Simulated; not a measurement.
The gradient vanishes at this geometry of InH2(NH2) (point group Cs).

```xyz
6

In     0.4001     0.8122     0.0000
H      2.1364     0.6204     0.0000
H     -0.4209     2.3398     0.0000
N     -0.8705    -0.8644     0.0000
H     -0.6225    -1.4539    -0.8051
H     -0.6225    -1.4539     0.8051
```
Charge 0, spin multiplicity 1.

### Question
Is this stationary point a minimum or a saddle point for PBE/def2-TZVP with def2 ECPs, restricted as run? Give the evidence from the Hessian.

### Answer
First-order saddle, 379i cm⁻¹. Modes (cm⁻¹): 379i, 368, 472, 493, 571, 666, 766, 1513, 1701, 1756, 3347, 3427. The lowest imaginary mode moves mainly H6, H5, H2, H3. Stepping along it and relaxing lowers the energy by 38.38 kJ/mol: the bonds are kept, in a shape that is trigonal planar (that point against this one: In–N 2.03 against 2.10 Å; sorted bond angles differing by up to 16°; H–In–N–H torsions 0/180° against 55/125°), and the point group is then C2v (minimum).
